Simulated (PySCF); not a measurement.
# Rn (radon, neutral) across methods

[Xe] 4f14 5d10 6s1 6p6 7s1, high-spin 3S determinant (an excited configuration). Computed with PySCF 2.14 in aug-cc-pwCVTZ-PP with ECP60MDF (8s7p6d4f1g, 96 functions), with scalar relativity through the core potential.

```csv
method,E (hartree),mean ε 6p α (eV),mean ε 6p β (eV),mean ε 7s α (eV),Σ⟨r²⟩ (bohr²),⟨S²⟩
PBE,-287.8894,-11.575,-10.865,-2.063,88.51,2.000
TPSSh,-287.7703,-12.279,-11.343,-2.157,89.07,2.001
BLYP,-287.8407,-11.316,-10.712,-1.910,88.65,2.000
LDA,-287.5389,-11.700,-11.090,-2.210,88.20,2.000
UHF,-286.63720,-16.294,-13.441,-3.363,91.04,2.009
B97-3,-287.8868,-13.024,-11.818,-2.356,89.13,2.004
PBE0,-287.8558,-12.988,-11.811,-2.512,88.79,2.001
BHandHLYP,-287.7298,-14.133,-12.555,-2.782,89.23,2.004
```

Question: Estimate the same row for r2SCAN.

Answer: E (hartree) = -287.9724; mean ε 6p α (eV) = -12.127; mean ε 6p β (eV) = -11.200; mean ε 7s α (eV) = -2.144; Σ⟨r²⟩ (bohr²) = 89.26; ⟨S²⟩ = 2.003.

Energies and moments cover only the electrons outside the core potential. Spin-orbit coupling, which splits the p, d and f shells strongly at this Z, is absent. The outer electron is Rydberg-like, and this basis confines it to a smaller radius and binds it less than a complete one would.
